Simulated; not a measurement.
Gas-phase electronic energies from the program, PBE0-D4/def2-TZVP geometries. CCSD(T)/CBS adds triple-zeta CCSD(T) − MP2 to the extrapolated MP2 energy (def2 sets, frozen cores). Functionals use def2-TZVPP. For Ge outer-core shells are correlated without core-valence functions, which leaves a few kJ/mol of doubt a bond. Scalar relativity is left out up to krypton. One conformer a species, not always the lowest.

Reaction (ligand exchange at the Si–C bond): `[CH3][GeH2][C]#C[SiH](C)F` + `CCO` → `CCO[SiH](C)F` + `C#[C][GeH2][CH3]`

`[CH3][GeH2][C]#C[SiH](C)F`:

```xyz
16

C    -0.739   -3.126    0.525
Ge   -1.247   -2.072   -1.031
C    -0.558   -0.302   -0.829
C    -0.123    0.822   -0.683
Si    0.577    2.487   -0.454
C     1.515    2.593    1.138
F    -0.629    3.539   -0.423
H    -1.126   -4.142    0.434
H    -1.145   -2.673    1.430
H     0.347   -3.168    0.608
H    -0.657   -2.655   -2.325
H    -2.774   -1.960   -1.163
H     1.420    2.823   -1.625
H     2.350    1.888    1.129
H     1.916    3.599    1.285
H     0.870    2.348    1.984
```

`CCO`:

```xyz
9

C    -0.657   -0.602   -0.198
C     0.591    0.083    0.314
O     0.896    1.268   -0.394
H    -0.834   -1.538    0.338
H    -0.564   -0.825   -1.263
H    -1.539    0.030   -0.057
H     1.460   -0.566    0.183
H     0.498    0.285    1.390
H     0.149    1.866   -0.314
```

`CCO[SiH](C)F`:

```xyz
15

C    -1.521    0.348    1.978
C    -0.796    0.579    0.676
O    -0.516   -0.671    0.070
Si    0.323   -0.904   -1.306
C     1.989   -0.097   -1.288
F    -0.489   -0.279   -2.539
H    -0.908   -0.246    2.658
H    -1.750    1.302    2.459
H    -2.457   -0.186    1.804
H     0.138    1.126    0.854
H    -1.411    1.185    0.000
H     0.375   -2.367   -1.500
H     2.592   -0.470   -0.457
H     1.907    0.989   -1.193
H     2.524   -0.309   -2.218
```

`C#[C][GeH2][CH3]`:

Cartesian coordinates in Å:
```
C -0.061 0.338 -2.641
C -0.094 -0.128 -1.529
Ge -0.140 -0.834 0.240
C 0.180 0.609 1.508
H -0.033 0.746 -3.625
H -1.522 -1.472 0.455
H 0.945 -1.918 0.340
H 0.159 0.224 2.529
H -0.589 1.374 1.402
H 1.155 1.060 1.320
```

CCSD(T)/CBS gives -0.75 eV.

(1) Another level gave -0.66 eV. Which?
A. PBE/def2-TZVPP
B. PBE0/def2-TZVPP
C. ωB97X-V/def2-TZVPP
D. r2SCAN/def2-TZVPP

Largest T1 diagnostic among the species: 0.012.

## Answers

(1) B. PBE0 -0.66, ωB97X-V -0.77, r2SCAN -0.72, PBE -0.61 eV.

From PBE to PBE0 (25 % exact exchange), in def2-TZVPP and without D4, ΔE moves by −0.04 eV. In def2-TZVPP, CCSD(T) changes the Hartree–Fock value by +0.10 eV (the triples alone add +0.02 eV) and MP2 changes it by +0.11 eV.

CCSD(T)/CBS has its own doubt, a few kJ/mol and more with outer-core shells, so smaller differences from it don't rank the levels.

Wall times of runs on species here (9 to 16 atoms): PBE0-D4/def2-TZVPP single point (4 runs), 2.2 to 8.1 s each on 2 to 4 threads, plus one NVIDIA H100 GPU for 2 of the runs; wB97X-V/def2-TZVPP single point (4 runs), 5.5 to 9.5 s each on 2 to 4 threads, plus one NVIDIA H100 GPU for 2 of the runs; CCSD(T)/def2-TZVPP single point (4 runs), 9 s to 1.8 min each on 2 to 4 threads, plus one NVIDIA H100 GPU for 2 of the runs; PBE0-D4/def2-TZVP relaxation (4 runs), 14 to 98 s each on 2 to 4 threads, plus one NVIDIA H100 GPU for 2 of the runs; PBE0-D4/def2-TZVP vibrational analysis (3 runs), 63 s to 5.2 min each on 2 to 4 threads, plus one NVIDIA H100 GPU for one of the runs. They ran on AMD EPYC 7R13 or Arm Neoverse V1 (where recorded). Some hosts and some GPUs were shared, so the times are rough. The program was a development build.
